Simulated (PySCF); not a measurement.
Intended: BCl2 (SMILES Cl[B]Cl), doublet, geometry from GFN2-xTB, TPSS/6-31G run with PySCF.

PySCF was given this input:
```python
from pyscf import gto, scf, dft

mol = gto.M(
    atom='''
B    -0.010656    0.711357   -0.062668
Cl    1.485705   -0.084460   -0.014395
Cl   -1.482571   -0.124763    0.032827
''',
    basis='6-31g',
    charge=0,
    spin=1,
    verbose=4,
)

mf = dft.UKS(mol)
mf.xc = 'tpss,'
mf.kernel()
```

It wrote (shortened):

```
PySCF version 2.14.0

[INPUT] verbose = 4
[INPUT] num. atoms = 3
[INPUT] num. electrons = 39
[INPUT] charge = 0
[INPUT] spin (= nelec alpha-beta = 2S) = 1
[INPUT] symmetry False subgroup None
[INPUT] Mole.unit = angstrom
[INPUT] Symbol           X                Y                Z      unit          X                Y                Z       unit  Magmom
[INPUT]  1 B     -0.010656000000   0.711357000000  -0.062668000000 AA   -0.020136921583   1.344269906792  -0.118425356774 Bohr   0.0
[INPUT]  2 Cl     1.485705000000  -0.084460000000  -0.014395000000 AA    2.807575551897  -0.159606268481  -0.027202607563 Bohr   0.0
[INPUT]  3 Cl    -1.482571000000  -0.124763000000   0.032827000000 AA   -2.801653150223  -0.235767900479   0.062034039491 Bohr   0.0

nuclear repulsion = 104.568859848104
number of shells = 19
number of NR pGTOs = 114
number of NR cGTOs = 35
basis = 6-31g
ecp = {}

******** <class 'pyscf.dft.uks.UKS'> ********
method = UKS
initial guess = minao
damping factor = 0
level_shift factor = 0
DIIS = <class 'pyscf.scf.diis.CDIIS'>
diis_start_cycle = 1
diis_space = 8
diis_damp = 0
SCF conv_tol = 1e-09
SCF conv_tol_grad = None
SCF max_cycles = 50
direct_scf = True
direct_scf_tol = 1e-13
number electrons alpha = 20  beta = 19
XC library pyscf.dft.libxc version 7.1.2
    S. Lehtola, C. Steigemann, M. J. T. Oliveira, and M. A. L. Marques,  SoftwareX 7, 1–5 (2018)
XC functionals = tpss,
    J. Tao, J. P. Perdew, V. N. Staroverov, and G. E. Scuseria,  Phys. Rev. Lett. 91, 146401 (2003)
    J. P. Perdew, J. Tao, V. N. Staroverov, and G. E. Scuseria,  J. Chem. Phys. 120, 6898 (2004)
radial grids:
    Treutler-Ahlrichs [JCP 102, 346 (1995); DOI:10.1063/1.469408] (M4) radial grids

becke partition: Becke, JCP 88, 2547 (1988); DOI:10.1063/1.454033
pruning grids: <function nwchem_prune>
grids dens level: 3
symmetrized grids: False
atomic radii adjust function: <function treutler_atomic_radii_adjust>
small_rho_cutoff = 0
Set gradient conv threshold to 3.16228e-05
tot grids = 51808
init E= -944.106849353701

cycle= 1 E= -943.703539638439  delta_E= 0.403  |g|= 0.154  |ddm|= 1.54
cycle= 2 E= -943.677648310322  delta_E= 0.0259  |g|= 0.261  |ddm|= 0.621
cycle= 3 E= -943.722628554183  delta_E= -0.045  |g|= 0.0141  |ddm|= 0.357
cycle= 4 E= -943.722865790462  delta_E= -0.000237  |g|= 0.00445  |ddm|= 0.0473
cycle= 5 E= -943.722892103763  delta_E= -2.63e-05  |g|= 0.00145  |ddm|= 0.0119
cycle= 6 E= -943.722895472237  delta_E= -3.37e-06  |g|= 0.000301  |ddm|= 0.00472
cycle= 7 E= -943.722895662962  delta_E= -1.91e-07  |g|= 2.67e-05  |ddm|= 0.00134
cycle= 8 E= -943.72289566407  delta_E= -1.11e-09  |g|= 5.12e-06  |ddm|= 0.000114
cycle= 9 E= -943.722895664072  delta_E= -1.59e-12  |g|= 5.79e-06  |ddm|= 2.04e-05
Extra cycle  E= -943.722895664034  delta_E= 3.77e-11  |g|= 9.33e-06  |ddm|= 2.54e-05
converged SCF energy = -943.722895664034  <S^2> = 0.75687538  2S+1 = 2.0068636
```

Task: Find the mistake and give the fix.

Result: A comma was put behind the name, which keeps the exchange part alone. The run ends without an error, but with the wrong result: -943.72290 Eh against -945.20670 Eh for the correct input (931.1 kcal/mol). Signs: functional in use tpss, in place of tpss; <S^2> 0.76 in place of 0.75. Mend: 'tpss'.
```diff
 mf = dft.UKS(mol)
-mf.xc = 'tpss,'
+mf.xc = 'tpss'
 mf.kernel()
```
